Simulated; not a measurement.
Problem. The mean radii <r> (bohr) of the occupied orbitals of an atom or ion are listed with their occupations. Calculated with a radial shooting solver on a logarithmic mesh with Libxc functionals: scalar-relativistic Kohn-Sham, LDA (Slater exchange, Perdew-Wang correlation), spin-polarised, spherical densities, finite nucleus; Fermi nuclear charge, rms radius of each element as measured or else 0.836 A^(1/3) + 0.57 fm.

| orbital | occ. | <r> |
|---|---|---|
| 1s up | 1 | 0.01181 |
| 1s down | 1 | 0.01181 |
| 2s up | 1 | 0.04953 |
| 2s down | 1 | 0.04953 |
| 2p up | 3 | 0.04752 |
| 2p down | 3 | 0.04752 |
| 3s up | 1 | 0.1282 |
| 3s down | 1 | 0.1282 |
| 3p up | 3 | 0.1346 |
| 3p down | 3 | 0.1346 |
| 3d up | 5 | 0.1231 |
| 3d down | 5 | 0.1231 |
| 4s up | 1 | 0.2750 |
| 4s down | 1 | 0.2750 |
| 4p up | 3 | 0.3005 |
| 4p down | 3 | 0.3005 |
| 4d up | 5 | 0.3104 |
| 4d down | 5 | 0.3103 |
| 4f up | 7 | 0.2995 |
| 4f down | 7 | 0.2995 |
| 5s up | 1 | 0.5556 |
| 5s down | 1 | 0.5550 |
| 5p up | 3 | 0.6311 |
| 5p down | 3 | 0.6303 |
| 5d up | 5 | 0.7256 |
| 5d down | 5 | 0.7245 |
| 6s up | 1 | 1.185 |
| 6p up | 3 | 1.442 |
| 6p down | 3 | 1.455 |
| 5f up | 7 | 0.9749 |
| 5f down | 4 | 0.9799 |

Name the element and its charge. Open shells, if any, are filled with parallel spins first.

Solution. Z = 101, mendelevium, charge +5: Md5+ in [Xe] 4f14 5d10 5f11 6s1 6p6. The 1s radius gives Z: for a bare nucleus <r> = (2 gamma + 1)/(2Z) with gamma = sqrt(1 - (Z/c)^2), 0.01164 bohr for Z = 101, and screening makes it slightly larger (0.01181 here). The occupations add up to 96, and the charge is Z minus that.

The run behind this took 0.31 s (wall time) on one thread (processor not recorded).
